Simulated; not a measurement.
The gradient vanishes at this geometry of BH4 (point group C4v).

```xyz
5

B      0.0000     0.0000     0.5049
H      1.0339     0.0000    -0.1262
H      0.0000     1.0339    -0.1262
H     -1.0339     0.0000    -0.1262
H      0.0000    -1.0339    -0.1262
```
Charge 0, spin multiplicity 2.

Q: Is this stationary point a minimum or a saddle point for Hartree-Fock/def2-TZVP, unrestricted? Give the evidence from the Hessian.

A: Saddle of order 2, 1171i, 1171i cm⁻¹. Modes (cm⁻¹): 1171i, 1171i, 888, 894, 997, 2437, 2622, 2664, 2664. The lowest imaginary mode moves mainly H3, H5, H4, H2. Stepping along it and relaxing lowers the energy by 44.8 kcal/mol: it ends as separated BH3 + H (closest contact B1···H2 4.7 Å), SMILES B.[H], and the point group is then Cs (very flat minimum (lowest mode 6 cm⁻¹; its symmetry is not resolved)). Another start of this set ends 2.64 kcal/mol lower than the final point (four-coordinate with largest angles of 128° and 113°, with a short H···H contact of 1.05 Å; C2v). At the final point <S²> = 0.75. At the end point: Which piece holds the spin is not read from the run. At the end point: Distances between the pieces and their soft modes are only loosely converged.
